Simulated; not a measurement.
Values are calculated unless marked as measured or tabulated.
Neutral radium, 88 electrons, occupied as [Rn] 6d0.5 7s1.5 (fractional occupations, a model configuration). Code: a radial shooting solver on a logarithmic mesh with Libxc functionals. Model: Dirac Kohn-Sham, PBE, spin-unpolarised, spherical densities, finite nucleus; open shells fill j = l - 1/2 first; Fermi nuclear charge, rms radius 5.7211 fm.

Normalised radial functions P(r) = r R(r) (large component), r in bohr:

r,6p1/2
0.002908,0.0217
0.004738,0.0369
0.007718,0.0626
0.01267,0.1016
0.02065,0.1416
0.03363,0.1364
0.05479,0.0114
0.08926,-0.1837
0.1454,-0.1020
0.2388,0.2714
0.389,0.0054
0.6337,-0.4420
1.032,0.2597
1.682,0.8508
2.762,0.4539
4.499,0.0751
7.329,0.0029
11.94,0.0000

6p1/2: eigenvalue -20.409 eV, 4 radial nodes at r = 0.0564, 0.166, 0.391, 0.909 bohr, <r> = 1.92 bohr, 90 % of the charge inside 2.78 bohr.

Time and hardware: the run behind this took 0.19 s on one thread (processor not recorded).
